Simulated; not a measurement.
## Nudged elastic band run: CH₆B₂Si

input.yaml

```yaml
crystal:
  periodic: [false, false, false]
  atoms:
    - { symbol: B, position_ang: [-1.203973, 1.477985, -0.337208] }
    - { symbol: C, position_ang: [0.156174, 1.432648, -0.552713] }
    - { symbol: Si, position_ang: [0.933474, -0.205223, -0.085181] }
    - { symbol: B, position_ang: [-0.383128, -1.554687, 0.639135] }
    - { symbol: H, position_ang: [-2.368323, 1.438026, -0.124907] }
    - { symbol: H, position_ang: [0.797882, 2.223055, -0.952236] }
    - { symbol: H, position_ang: [2.006503, -0.005372, 0.946254] }
    - { symbol: H, position_ang: [1.621261, -0.821753, -1.269289] }
    - { symbol: H, position_ang: [0.007026, -2.645087, 0.9808] }
    - { symbol: H, position_ang: [-1.566886, -1.339591, 0.755356] }
basis:
  gaussian: { orbitals: def2-SVP }
hamiltonian:
  xc: b3lyp
  dispersion: d4
neb:
  order_check: false
  images: 7
  f_tol: 0.05
  max_iterations: 38
  initial_path: idpp
  final_atoms:
    - { symbol: B, position_ang: [-0.70093013, 1.96486704, 0.0672015] }
    - { symbol: C, position_ang: [-0.42599834, 0.91126115, -0.77322785] }
    - { symbol: Si, position_ang: [0.8945526, -0.17081975, 0.04471811] }
    - { symbol: B, position_ang: [-0.23063251, -1.80341266, 0.31588725] }
    - { symbol: H, position_ang: [-0.84761362, 2.83758549, 0.85401253] }
    - { symbol: H, position_ang: [-0.82468107, 0.59859744, -1.7387684] }
    - { symbol: H, position_ang: [1.32277072, 0.49697355, 1.31494558] }
    - { symbol: H, position_ang: [2.10078827, -0.3060691, -0.83010848] }
    - { symbol: H, position_ang: [-0.81278484, -1.99053029, 1.35607327] }
    - { symbol: H, position_ang: [-0.47546108, -2.53845186, -0.61072252] }
```

Launched with:

```bash
$ dft run input.yaml --threads 1 --pin off --max-ram 2048MiB --backend cpu --events-out ev --progress --plain --runs-dir out
```

Output, in part (warnings, iteration lines, the closing report on the highest movable image, with atoms numbered from 0):

```
NEB end point (image 0): max|allowed force component| = 8.847e-3 eV/Å (the criterion of neb.relax_end_points is 1.000e-2)
NEB end point (image 8): max|allowed force component| = 9.406e-3 eV/Å (the criterion of neb.relax_end_points is 1.000e-2)
NEB iter   1: max|band force component| = 6.389e-1 eV/Å  barrier→ = 0.1941 eV  barrier← = 0.2235 eV  Δτ_max = 0.1129 Å  (236 SCF iters)
NEB iter   2: max|band force component| = 4.073e-1 eV/Å  barrier→ = 0.1524 eV  barrier← = 0.1818 eV  CI = image 4  Δτ_max = 0.0594 Å  (208 SCF iters)
NEB iter   3: max|band force component| = 1.544e-1 eV/Å  barrier→ = 0.1216 eV  barrier← = 0.1510 eV  CI = image 4  Δτ_max = 0.0377 Å  (209 SCF iters)
NEB iter   4: max|band force component| = 8.812e-2 eV/Å  barrier→ = 0.1175 eV  barrier← = 0.1469 eV  CI = image 4  Δτ_max = 0.0284 Å  (210 SCF iters)
NEB iter   5: max|band force component| = 6.334e-2 eV/Å  barrier→ = 0.1169 eV  barrier← = 0.1463 eV  CI = image 4  Δτ_max = 0.0367 Å  (179 SCF iters)
NEB iter   6: max|band force component| = 4.609e-2 eV/Å  barrier→ = 0.1166 eV  barrier← = 0.1460 eV  CI = image 4  Δτ_max = 0.0000 Å  (388 SCF iters)
Total energy: -10358.87217548 eV, -380.6815309530 hartree
Atom 0 at    -0.969170     1.881999     0.506531 Å, force     0.003531    -0.014660     0.007190 eV/Å
Atom 1 at    -0.054117     1.374679    -0.390411 Å, force    -0.003780    -0.002282    -0.013870 eV/Å
Atom 2 at     0.865896    -0.243372    -0.109139 Å, force     0.014061     0.009300    -0.002437 eV/Å
Atom 3 at    -0.348482    -1.844049     0.082550 Å, force    -0.002656    -0.014091    -0.004377 eV/Å
Atom 4 at    -1.740997     2.262909     1.320846 Å, force    -0.003795     0.015330    -0.002407 eV/Å
Atom 5 at     0.180254     1.884508    -1.333231 Å, force    -0.004202     0.003147     0.009280 eV/Å
Atom 6 at     1.834138    -0.117133     1.024776 Å, force    -0.000330    -0.001944     0.004959 eV/Å
Atom 7 at     1.686445    -0.513993    -1.337809 Å, force    -0.002848    -0.002263    -0.000856 eV/Å
Atom 8 at    -0.121306    -2.751222     0.846802 Å, force     0.000218     0.003188     0.002080 eV/Å
Atom 9 at    -1.332652    -1.934325    -0.610903 Å, force    -0.000201     0.004275     0.000437 eV/Å
Dipole moment:    -0.169816     0.124891     0.047901 e Å
```

The run converged. A vibrational analysis at the climbing image gives 2 clearly imaginary modes (141i, 76i cm⁻¹): a point of higher order, so a lower path passes nearby.

Final band (atoms are numbered from 1 in the order of the input):

```csv
image,path coordinate (Å),energy (eV),dihedral H6–C2–Si3–H7 (°)
0,0.00,0.000,58
1,0.62,0.019,66
2,1.24,0.059,78
3,1.87,0.099,94
4,2.49,0.117,112
5,3.14,0.092,132
6,3.78,0.034,149
7,4.43,-0.015,165
8,5.08,-0.029,177
```

Time of the run: 4.6 min on 1 thread of AMD EPYC (Zen 3), with other jobs on the host, peak memory 0.18 GiB.
